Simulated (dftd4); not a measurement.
CH3BO, charge -1, doublet, geometry from GFN2-xTB (a state made from the parent by changing its charge; the spin is typed, not shown lowest); D4 for b3lyp in dftd4.

Here is a job for dftd4.
```
$ dftd4 mol.xyz --func b3lyp --charge -1 --json dftd4.json --noedisp

# file mol.xyz
6

B     -1.23168269    -0.14355173    -0.44830487
H     -1.75682116    -0.54712582     0.58014082
H     -1.61456931     0.98335581    -0.71417730
H     -1.47745118    -0.89102625    -1.38148987
O      1.10898769     0.14207530     0.67742759
C      0.35589228     0.00599207    -0.27706167
```

It wrote (shortened):

```
                    ____  _____ _____     ____  _  _
      -------------|  _ \|  ___|_   _|---|  _ \| || |------------
     |             | | | | |_    | | ___ | | | | || |_           |
     |             | |_| |  _|   | ||___|| |_| |__   _|          |
     |             |____/|_|     |_|     |____/   |_|            |
     |             ===================================           |
     |            E. Caldeweyher, S. Ehlert & S. Grimme          |
     |          Mulliken Center for Theoretical Chemistry        |
     |                    University of Bonn                     |
      -----------------------------------------------------------

Rational (Becke-Johnson) damping: b3lyp-D4-ATM
---------------------
  s6         1.0000
  s8         2.0293
  s9         1.0000
  a1         0.4087
  a2         4.5381
 alp        16.0000
--------------------

Dispersion energy:      -5.0282409922350E-03 Eh

[Info] JSON dump of results written to 'dftd4.json'
```
